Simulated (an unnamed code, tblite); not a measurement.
Cost and result up the ladder for RuCO tetraethynylporphyrin (C₂₉H₁₂N₄ORu) (47 atoms). Charge 0, multiplicity 1. Geometry: PBE-D4/def2-SVP.

```xyz
47

C     5.5990    1.5817    1.9190
C     4.4743    1.2666    1.5449
C     3.1639    0.9001    1.1108
C     2.3255    1.9322    0.6237
C     2.7007    3.3253    0.5579
C     1.6255    4.0024    0.0415
C     0.5944    3.0223   -0.2078
N     1.0357    1.7663    0.1592
C    -0.6838    3.3229   -0.7380
C    -0.9565    4.6863   -1.0649
C    -1.1908    5.8572   -1.3444
C    -1.7186    2.3806   -0.9538
C    -3.0302    2.7107   -1.4603
C    -3.7396    1.5385   -1.5202
C    -2.8610    0.4932   -1.0499
N    -1.6350    1.0253   -0.7022
C    -3.2235   -0.8721   -0.9502
C    -4.5411   -1.2351   -1.3651
C    -5.6728   -1.5465   -1.7205
C    -2.3883   -1.9027   -0.4545
C    -2.7884   -3.2840   -0.3215
C    -1.7141   -3.9606    0.1976
C    -0.6586   -2.9921    0.3808
N    -1.0891   -1.7411   -0.0152
C     0.6218   -3.2938    0.9051
C     0.8860   -4.6531    1.2552
C     1.1123   -5.8200    1.5571
C     1.6549   -2.3506    1.1257
C     2.9424   -2.6694    1.6970
C     3.6528   -1.4975    1.7544
C     2.7985   -0.4638    1.2182
N     1.5817   -1.0003    0.8459
H     6.5908    1.8592    2.2473
H     3.6691    3.7221    0.8793
H     1.5209    5.0748   -0.1521
H    -1.3967    6.8892   -1.5918
H    -3.3558    3.7219   -1.7249
H    -4.7731    1.3799   -1.8448
H    -6.6700   -1.8210   -2.0348
H    -3.7768   -3.6714   -0.5888
H    -1.6307   -5.0231    0.4481
H     1.3121   -6.8489    1.8218
H     3.2473   -3.6708    2.0177
H     4.6665   -1.3296    2.1323
Ru    0.0333   -0.0158   -0.0897
C     0.6417   -0.3028   -1.7303
O     1.0438   -0.4925   -2.8149
```

The unnamed code on 2 threads of AMD EPYC 7R13 on a shared host and a share (18 GiB) of an NVIDIA H100 80GB HBM3; xTB runs through tblite. Times are rough, summed over both states, and most runs start from the orbitals of an earlier one. No level here is sound enough to serve as a yardstick. The other state is a doublet.

In the def2 sets Ru takes a core potential; there is no spin–orbit coupling. The xTB rows come from tblite. Single mean-field runs in def2-SVP are fitted with def2-universal-jkfit. HOMO above LUMO, or a gap near zero within one spin, warns that the state may not be the lowest or that an electron is smeared out.

Raw xTB energies of ions are shifted by several eV.

| level | functions | wall time | vertical IE (eV) | remarks |
| --- | --- | --- | --- | --- |
| GFN1-xTB | 169 | – | 12.38 | – |
| GFN2-xTB | 157 | – | 11.45 | – |
| revPBE-D4/def2-SVP | 567 | 28 s | 6.75 | gap within one spin near zero (+1 doublet), restricted SCF unstable in HF (singlet) |
| PBE0-D4/def2-SVP | 567 | 30 s | 6.91 | restricted SCF unstable in HF (singlet) |
| r2SCAN-D4/def2-SVP (with forces) | 567 | 32 s | 6.81 | restricted SCF unstable in HF (singlet) |
| PBE-D4/def2-SVP (with forces) | 567 | 32 s | 6.74 | gap within one spin near zero (+1 doublet), restricted SCF unstable in HF (singlet) |
| B97M-V/def2-SVP | 567 | 40 s | 6.76 | restricted SCF unstable in HF (singlet) |
| ωB97M-V/def2-SVP | 567 | 45 s | 6.85 | restricted SCF unstable in HF (singlet), spin-contaminated (⟨S²⟩ 0.88) (+1 doublet) |
